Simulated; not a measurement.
One elementary step

Start structure (CH$_{6}$ClNSi, singlet), relaxed at PBE0-D4/def2-TZVP:

```xyz
10
angstrom
Si -0.8993 -0.4644 -0.9339
Cl -0.6948 -2.5221 -0.7650
N 0.4057 0.4347 -0.3263
C 0.7284 0.5416 1.0826
H 1.1956 0.5837 -0.9349
H -2.1103 -0.1342 -0.1509
H -1.0250 -0.1738 -2.3783
H -0.1880 0.4612 1.6721
H 1.4132 -0.2411 1.4282
H 1.1744 1.5144 1.3063
```

The step: CH₆ClNSi ([CH3][NH][SiH2][Cl]) → CH₅NSi ([CH3][N][SiH2]) + HCl; bonds formed: Cl2–H5; bonds broken: Si1–Cl2, N3–H5. Basis: def2-TZVPP and def2-QZVPP; cores frozen in the correlated methods. Extrapolation: Hartree–Fock as exp(−7.88 √X), correlation as X^−2.97. Energies below are by CCSD(T) at an estimated basis limit (MP2 extrapolated from triple and quadruple zeta, plus CCSD(T) − MP2 in triple zeta).

(1) What are the electronic barrier and the energy of the step, from the start structure to the end structure? (Judge from chemistry; the value comes from the calculation.)

The T1 diagnostic stays at or below 0.017.

Results:

(1) Computed: Barrier 69.56 kcal/mol; step energy 69.58 kcal/mol (uphill); reverse barrier, their difference, -0.02 kcal/mol. Barrier and step energy count from the start structure, the reverse barrier from the end structure.

The saddle point: One imaginary mode of 69i cm⁻¹.
| pair | start (Å) | saddle (Å) | end (Å) |
| --- | --- | --- | --- |
| Cl2–H5 | 3.64 | 1.70 | 1.42 |
| Si1–Cl2 | 2.07 | 3.33 | 3.84 |
| N3–H5 | 1.01 | 1.15 | 1.46 |

Zero-point energy (harmonic, PBE0-D4): ZPE is 46.26 kcal/mol at the start and 42.80 kcal/mol at the saddle, so the barrier goes from 69.56 to 66.09 kcal/mol.

Labels in which every atom is bracketed show which atoms are joined, not bond orders.

For scale, one of the runs: CCSD(T)/def2-TZVPP, 230 basis functions, launched by `dft run in.yaml --threads 4 --pin off --events-out ev --progress --plain --max-ram 9574MiB`. Hardware: 4 CPU threads of an AMD EPYC, shared host. Wall time 2.5 min; peak host memory 3.8 GiB.
